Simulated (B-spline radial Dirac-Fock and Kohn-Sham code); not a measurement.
# Db⁶⁺: non-radiative channels of the 3s vacancy

System: the Db⁶⁺ ion in the configuration [Rn] 5f13 (tabulated as the ground configuration, which this calculation does not bear out).

The run's input, task.json:

```json
{"items": [{
  "Z": 105,
  "q": 6,
  "cfg": [[1, 0, 2], [2, 0, 2], [2, 1, 6], [3, 0, 2], [3, 1, 6], [3, 2, 10], [4, 0, 2], [4, 1, 6], [4, 2, 10], [4, 3, 14], [5, 0, 2], [5, 1, 6], [5, 2, 10], [5, 3, 13], [6, 0, 2], [6, 1, 6]],
  "A": 268,
  "rrms": 5.9599,
  "do": ["binding", "quiet", "decay"],
  "holes": ["K", "L1", "L2", "L3", "M1", "M2", "M3", "M4", "M5", "N1", "N2", "N3", "N4", "N5", "N6", "N7"]
}]}
```

Launch: `python xray_run.py task.json out`

Calculated with a radial finite-basis atomic code, using independent-particle radiative and Coulomb Auger rates from relativistic LDA hole-state orbitals, with Dirac-Fock energies. Kinetic energies are configuration averages from the vacuum level; the two-hole energies are estimated from single-hole states.

```
transition  kinetic energy (eV)  width (meV)  share (%)
   M1-M2O3                 7.59          421        2.1
   M1-M2O4                150.0          256        1.3
   M1-M2O5                170.6          314        1.6
   M1-M4N1                468.4          573        2.8
   M1-M3N3                487.5          449        2.2
   M1-M5N1                795.8          753        3.7
   M1-M3N5                915.8          586        2.9
   M1-M4N3               1198.0          280        1.4
   M1-M3N6                    –         4220       20.9
   M1-M3N7                    –         4910       24.3
   M1-M5N3               1525.7          288        1.4
   M1-M4N4               1541.2          178        0.9
   M1-M3O1               1568.6          228        1.1
   M1-M4N5               1627.0          192        0.9
   M1-M3O2               1664.4          251        1.2
   M1-M5N4               1866.1          230        1.1
   M1-M5N5               1955.9          293        1.5
   M1-M4N6                    –          211        1.0
   M1-M4N7                    –          214        1.1
   M1-M3O6               2130.0          447        2.2
   M1-M3O7               2133.8          507        2.5
   M1-M5N6                    –          279        1.4
   M1-M5N7                    –          383        1.9
   M1-N1N5               4763.6          220        1.1
```

A dash stands for an energy that rests on an unreliable hole state.

Coster-Kronig rates are the weakest part of this model and often come out 1.5 to 2.5 times too large. The listed channels hold 83 % of the non-radiative rate. Summed by principal shells, of 20.2 eV in all: MMN 70.9 %, MMO 17.2 %, MNN 6.9 %, MNO 2.4 %, MMP 2.1 %, MNP 0.3 %.
